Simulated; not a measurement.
`C=CCCO` + `C[SiH2]O` → `C=CO[SiH2]C` + `CCO`  (substitution at a C–C bond)

Gas-phase electronic energies from the program, PBE0-D4/def2-TZVP geometries. CBS: MP2 limit from def2 TZ/QZ plus the TZ coupled-cluster correction, frozen cores. This one scheme is used for every species. DFT in def2-TZVPP. One conformer a species, not always the lowest.

`C=CCCO`:

Cartesian coordinates in Å:
```
C -0.599 -0.361 1.583
C -1.044 0.322 0.535
C -0.249 0.727 -0.668
C 1.088 0.029 -0.816
O 0.956 -1.356 -1.045
H -1.253 -0.600 2.413
H 0.431 -0.694 1.669
H -2.087 0.630 0.529
H -0.847 0.540 -1.568
H -0.091 1.814 -0.637
H 1.718 0.227 0.063
H 1.616 0.430 -1.684
H 0.361 -1.707 -0.375
```

`C[SiH2]O`:

Cartesian coordinates in Å:
```
C 1.082 -0.316 0.324
Si -0.460 0.263 -0.547
O -1.841 -0.227 0.214
H 1.971 -0.010 -0.237
H 1.095 -1.405 0.414
H 1.159 0.111 1.327
H -0.543 -0.326 -1.907
H -0.424 1.750 -0.655
H -2.040 0.159 1.067
```

`C=CO[SiH2]C`:

Z-matrix (Å, degrees):
```
Si
C 1 1.859
O 1 1.664 2 111.6
H 1 1.482 2 111.2 3 -115.5
H 1 1.488 2 110.6 3 122.4
H 2 1.092 1 111.6 3 -62.2
H 2 1.092 1 110.7 3 58.5
H 2 1.094 1 109.9 3 177.8
C 3 1.348 1 127.1 2 68.6
C 9 1.328 3 127.1 1 4.5
H 9 1.086 3 111.6 1 -175.8
H 10 1.081 9 119.3 3 179.5
H 10 1.084 9 122.9 3 0.5
```

`CCO`:

Z-matrix (Å, degrees):
```
C
C 1 1.513
H 1 1.092 2 110.6
H 1 1.093 2 110.8 3 120.4
H 1 1.095 2 111.1 3 -120.1
O 2 1.413 1 112.9 3 56.8
H 2 1.099 1 110.2 3 -178.8
H 2 1.093 1 110.3 3 -60.9
H 6 0.961 2 108.2 1 58.8
```

| species | PBE0-D4 energy (Eh) |
| --- | --- |
| `C=CCCO` | -232.25560 |
| `C[SiH2]O` | -406.29126 |
| `C=CO[SiH2]C` | -483.61054 |
| `CCO` | -154.92710 |

**Question.** Work out ΔE.

**Answer.** ΔE = (-483.61054) + (-154.92710) − (-232.25560) − (-406.29126) = 0.00922 Eh = +5.8 kcal/mol. CCSD(T)/CBS gives +7.7 kcal/mol.

Largest T1 diagnostic among the species: 0.012.

From PBE to PBE0 (25 % exact exchange), in def2-TZVPP and without D4, ΔE moves by +1.0 kcal/mol. In def2-TZVPP, CCSD(T) changes the Hartree–Fock value by +2.4 kcal/mol (the triples alone add +0.0 kcal/mol) and MP2 changes it by +3.3 kcal/mol.

Wall times of runs on species here (9 to 13 atoms): PBE0-D4/def2-TZVPP single point (4 runs), 2.2 to 23 s each on 2 to 4 threads, plus one NVIDIA H100 GPU for one of the runs; PBE0-D4/def2-TZVP relaxation (4 runs), 14 to 58 s each on 2 to 4 threads, plus one NVIDIA H100 GPU for one of the runs; CCSD(T)/def2-TZVPP single point (4 runs), 25 s to 3.7 min each on 2 to 4 threads, plus one NVIDIA H100 GPU for one of the runs; PBE0-D4/def2-TZVP vibrational analysis (2 runs), 63 s to 2.1 min each on 2 threads. They ran on AMD EPYC 7R13 or Arm Neoverse V1 (where recorded). Some hosts and some GPUs were shared, so the times are rough. The program was a development build.
